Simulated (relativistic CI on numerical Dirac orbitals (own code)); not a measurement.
**Sensitivity of the levels of Hs59+ to α and to the nuclear radius**

Calculated at this level of theory: Dirac-Coulomb-Breit CI, KLI orbitals optimised for each configuration, derivatives by finite differences, unscaled Slater integrals, QED left out (own radial code, finite nucleus).

Configurations in the expansion (outside the closed core [Ar] 3d10 4p6): 4s2 4d10 4f3, 4s2 4d10 4f2 5s, 4s2 4d10 4f2 5p, 4s2 4d10 4f 5s2, 4s 4d10 4f4, 4s2 4d10 4f 5s 5p, 4s2 4d10 4f2 5d, 4s2 4d9 4f2 5s2. Levels of other configurations are missing.

With x = (α/α₀)² − 1 an excitation energy changes as ω = ω₀ + qx; K = 2q/ω₀ is the relative enhancement. Terms are leading LS components, so labels can repeat. The field-shift factor is F = δν/δ⟨r²⟩ for the transition from the lowest level.

Lowest level 4s2 4d10 4f3 4I°_9/2.

| Level | ω₀ (cm⁻¹) | q (cm⁻¹) | F (GHz/fm²) |
| --- | --- | --- | --- |
| 4s2 4d10 4f3 2D°_3/2 | 83964 | 4391 | 5.23 |
| 4s2 4d10 4f3 2F°_5/2 | 136967 | 9220 | 9.53 |
| 4s2 4d10 4f3 4I°_11/2 | 273665 | 273800 | 77.7 |
| 4s2 4d10 4f3 2G°_9/2 | 315261 | 270600 | 79.2 |
| 4s2 4d10 4f3 2K°_13/2 | 344225 | 275600 | 82.5 |
| 4s2 4d10 4f3 4F°_5/2 | 349068 | 277100 | 82.3 |
| 4s2 4d10 4f3 4S°_3/2 | 351702 | 278400 | 82.5 |
| 4s2 4d10 4f3 2G°_7/2 | 351742 | 274700 | 82.1 |
| 4s2 4d10 4f3 2L°_15/2 | 381120 | 271200 | 83.9 |
| 4s2 4d10 4f3 4G°_7/2 | 391752 | 283000 | 86.1 |
| 4s2 4d10 4f3 4D°_5/2 | 414367 | 275200 | 85.4 |
| 4s2 4d10 4f3 4D°_1/2 | 414468 | 276400 | 85.9 |
| 4s2 4d10 4f3 2I°_11/2 | 415432 | 272600 | 85.5 |
| 4s2 4d10 4f3 4D°_3/2 | 415473 | 274900 | 85.5 |
| 4s2 4d10 4f3 2H°_9/2 | 449937 | 287500 | 90.8 |
| 4s2 4d10 4f3 2F°_7/2 | 575840 | 313900 | 104 |
| 4s2 4d10 4f3 4I°_13/2 | 578532 | 540000 | 155 |
| 4s2 4d10 4f3 2H°_9/2 | 623064 | 546300 | 159 |
| 4s2 4d10 4f3 4I°_15/2 | 632075 | 545700 | 160 |
| 4s2 4d10 4f3 2H°_11/2 | 634667 | 544300 | 160 |
| 4s2 4d10 4f3 4F°_7/2 | 638926 | 545500 | 160 |
| 4s2 4d10 4f3 4S°_3/2 | 650021 | 550300 | 161 |
| 4s2 4d10 4f3 2D°_5/2 | 674676 | 551000 | 163 |

At this charge energies of transitions that change n are usually good to better than 1 %, and those within a shell (Δn = 0) to a few per cent.

(1) Which transition from the lowest level has the largest |K|?

Answers

(1) 4s2 4d10 4f3 4I°_11/2 at 273665 cm⁻¹, K = 2.
